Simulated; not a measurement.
A nudged elastic band was laid between two geometries of C$_{2}$H$_{6}$O$_{2}$Zn (11 atoms, charge 0, multiplicity 1).

The calculation used RKS BLYP-D4/def2-SVP.

- movable images: 5
- climbing image: yes
- spring: 5.0 eV/Å²
- optimiser: quadratic models (default)
- start path: through a guess of the saddle point
- force threshold: 0.03 eV/Å
- iteration limit: 60
- end points: relaxed

First end point:

```xyz
11
Properties=species:S:1:pos:R:3
C -0.713 -0.886 2.506
O 0.076 0.132 1.916
Zn 0.518 0.150 0.182
O 1.227 0.245 -1.459
C 0.563 0.842 -2.559
H -0.826 -0.661 3.592
H -1.747 -0.957 2.085
H -0.260 -1.906 2.435
H -0.397 0.338 -2.834
H 1.226 0.774 -3.452
H 0.333 1.927 -2.412
```

Last end point:

```xyz
11
Properties=species:S:1:pos:R:3
C -0.664 -0.797 2.376
O -0.276 -0.100 1.220
Zn 0.651 -0.837 -0.203
O 1.189 0.323 -1.956
C 0.407 1.405 -2.420
H -1.188 -0.093 3.068
H -1.382 -1.637 2.185
H 0.189 -1.230 2.960
H -0.539 1.126 -2.921
H 1.307 -0.320 -2.682
H 0.306 2.162 -1.627
```

Q: What changes between the two ends?

A: Bonds broken: C5–H10. Bonds formed: O4–H10.

Q: Give the energies along the band, and the barrier.

A: It converged. The highest image is number 3 of 0 to 6, 3.45 eV above the first end and 0.46 eV above the last; the last end lies 2.99 eV above the first. Neighbouring images differ by up to 3.2 eV, so the band resolves the path poorly. A vibrational analysis at the climbing image gives one clearly imaginary mode, 891i cm⁻¹: a first-order saddle point. The orbitals stay closed-shell, which can raise the energy where a bond breaks towards radicals; this wasn't checked here.

```csv
image,path coordinate (Å),energy (eV),C5–H10 (Å),O4–H10 (Å)
0,0.00,0.00,1.11,2.06
1,0.99,0.03,1.12,2.07
2,1.98,0.27,1.11,1.93
3,2.97,3.45,1.58,1.03
4,4.12,3.06,1.95,0.97
5,5.26,3.00,1.96,0.98
6,6.40,2.99,1.96,0.98
```

Q: What is the geometry of the highest image?

A: 
```xyz
11
Properties=species:S:1:pos:R:3
C -0.567 -0.857 2.561
O 0.033 0.109 1.711
Zn 0.345 -0.152 -0.034
O 0.750 -0.101 -1.837
C 0.451 1.233 -2.873
H -0.593 -0.440 3.593
H -1.621 -1.101 2.282
H -0.004 -1.820 2.614
H -0.291 0.804 -3.581
H 1.595 0.364 -2.205
H -0.097 1.961 -2.232
```

The run took 7.1 min on 2 threads of Intel(R) Xeon(R) Platinum 8488C (Sapphire Rapids) (shared host), peak memory 0.27 GiB.
